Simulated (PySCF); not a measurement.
An unknown is described by computed data only.

Formula: C5H6N2.

- 13C NMR: chemical shifts (computed TMS as zero) by class: 161.3 (1 C), 155.1 (1 C), 143.0 (1 C), 116.9 (1 C), 108.6 (1 C) ppm [GIAO PBE0/pcSseg-1]
- Triplet: lowest triplet excitation (Tamm–Dancoff): 3.85 eV [TDA wB97X-D/def2-SVPD]
- Polarisability: 73.9 au [wB97X-D/def2-SVPD]
- Couplings: largest of the computed one-bond spin–spin couplings (means over like bonds): 13C–1H +182.9, 13C–1H +173.2, 13C–1H +166.6, 13C–1H +165.4, 15N–1H -91.1 (×2), 13C–13C +67.0, 13C–13C +65.4, 13C–13C +60.8 Hz [B3LYP/pcJ-1, spin–dipole term left out for some pairs]
- 1H NMR: chemical shifts (computed TMS as zero) by class: 8.18 (1 H), 7.41 (1 H), 6.47 (1 H), 6.21 (1 H), 3.82 (2 H) ppm [GIAO PBE0/pcSseg-1]
- UV, strongest line: among the 10 lowest singlet transitions: S7 at 7.21 eV (172 nm, f = 0.459) [TDDFT wB97X-D/def2-SVPD]
- Rotational structure: rotational constants A, B, C: 5.805, 2.742, 1.864 GHz [PBE0-D3(BJ)/def2-SVP]
- UV, first state: lowest singlet excitation: 4.86 eV (255 nm, f = 0.071) [TDDFT wB97X-D/def2-SVPD]
- NMR, other nuclei: isotropic shieldings of nuclei other than C and H, by class: -39 (1 N), 177 (1 N) ppm [GIAO PBE0/pcSseg-1]

Gas-phase values; electronic properties from PySCF, density fitting. Levels stand in brackets. Geometry: PBE0-D3(BJ)/def2-SVP; no solvent, vibrations or thermal averaging. NMR classes are plain means over equivalent atoms (diastereotopic ones count apart unless rotation or inversion swaps them), as if these changed places fast.

Problem. What is the compound? Reason from the data.

Solution. Numbering: `[NH2:1][c:2]1[cH:3][cH:4][cH:5][cH:6][n:7]1`. Its formula, C5H6N2, gives 4 degrees of unsaturation: 1 ring and 3 π bonds in the structure found (Kekulé form). 5 carbons fall into 5 classes; from least to most shielded: aromatic carbon bearing nitrogen [C2] (161.3 ppm), aromatic CH next to a ring nitrogen [C6] (155.1 ppm), aromatic CH carbon [C4] (143.0 ppm), aromatic CH carbon [C5] (116.9 ppm), aromatic CH carbon [C3] (108.6 ppm). Hydrogen classes from least to most shielded: 1 H on an aromatic CH next to a ring nitrogen, C6 (8.18 ppm), 1 H on an aromatic CH carbon, C4 (7.41 ppm), 1 H on an aromatic CH carbon, C5 (6.47 ppm), 1 H on an aromatic CH carbon, C3 (6.21 ppm), 2 H on an aniline-type nitrogen, N1 (3.82 ppm, a mean of values up to 0.5 ppm apart in this geometry). The other shieldings belong to: -39 ppm, pyridine-type nitrogen [N7]; 177 ppm, aniline-type nitrogen [N1]. The couplings run between: +182.9 Hz, aromatic CH next to a ring nitrogen [C6] and its hydrogen; +173.2 Hz, aromatic CH carbon [C5] and its hydrogen; +166.6 Hz, aromatic CH carbon [C3] and its hydrogen; +165.4 Hz, aromatic CH carbon [C4] and its hydrogen; -91.1 Hz, aniline-type nitrogen [N1] and its hydrogen (with 1 like pair); +67.0 Hz, aromatic carbon bearing nitrogen [C2] and aromatic CH carbon [C3]; +65.4 Hz, aromatic CH carbon [C3] and aromatic CH carbon [C4]; +60.8 Hz, aromatic CH carbon [C5] and aromatic CH next to a ring nitrogen [C6]. By its constants the optimised geometry is an asymmetric top. Structure: `Nc1ccccn1`. Computed isomers that give other values at the same levels: `C=Cn1ccnc1` (lowest singlet excitation: 5.64 eV (220 nm, f = 0.217)). The assignments are read from this structure; whether some other isomer fits the data as well wasn't checked.

Shape of the structure used: `[NH2:1][c:2]1[cH:3][cH:4][cH:5][cH:6][n:7]1`: H–N1–C2–C3 -168°, H–N1–C2–C3 -21°.

Wall-clock times with 13 atoms in the input: PBE0/pcSseg-1 NMR shielding, 13 s; PBE0-D3(BJ)/def2-SVP geometry optimisation, 28 s; B3LYP/pcJ-1 indirect spin-spin coupling, 42 s; TDDFT wB97X-D/def2-SVPD (2 runs), 46 to 48 s each. They ran on one thread (processor not recorded). This isn't a like-for-like benchmark.
